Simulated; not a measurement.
Reaction (redistribution): `[AlH2][O][SiH2]Br` + `[SiH3]OC([SiH3])S` → `[AlH2][CH](S)O[SiH3]` + `[SiH3]O[SiH2]Br`

Isolated molecules relaxed with PBE0-D4/def2-TZVP; ΔE leaves out vibrations. CCSD(T)/CBS adds triple-zeta CCSD(T) − MP2 to the extrapolated MP2 energy (def2 sets, frozen cores). For Br outer-core shells are correlated without core-valence functions, which leaves a few kJ/mol of doubt a bond. Scalar relativity is left out up to krypton. Each species was taken in one conformer, which may not be the lowest. Close contacts that the SMILES don't draw, and that count in the energies: S···Al 2.50 Å in `[AlH2][CH](S)O[SiH3]`.

```tsv
species	CCSD(T)/CBS(def2) energy (Eh)
`[AlH2][O][SiH2]Br`	-3182.13066
`[SiH3]OC([SiH3])S`	-1093.98070
`[AlH2][CH](S)O[SiH3]`	-1046.30714
`[SiH3]O[SiH2]Br`	-3229.78766
```

Question: Work out ΔE.

Answer: ΔE = (-1046.30714) + (-3229.78766) − (-3182.13066) − (-1093.98070) = 0.01656 Eh = +10.4 kcal/mol.

Largest T1 diagnostic among the species: 0.013.

In def2-TZVPP, CCSD(T) changes the Hartree–Fock value by −1.8 kcal/mol (the triples alone add −0.7 kcal/mol) and MP2 changes it by −1.5 kcal/mol. From PBE to PBE0 (25 % exact exchange), in def2-TZVPP and without D4, ΔE moves by +0.8 kcal/mol.

Wall-clock times of runs on species here (8 to 13 atoms): PBE0-D4/def2-TZVPP single point (4 runs), 1.4 to 4.5 s each on 2 to 4 threads; PBE0-D4/def2-TZVP vibrational analysis (2 runs), 53 to 74 s each on 2 to 4 threads, plus one NVIDIA H100 GPU for one of the runs. They ran on various AMD EPYC and Intel Xeon processors. The hosts and some GPUs were shared, and the program was a development build.
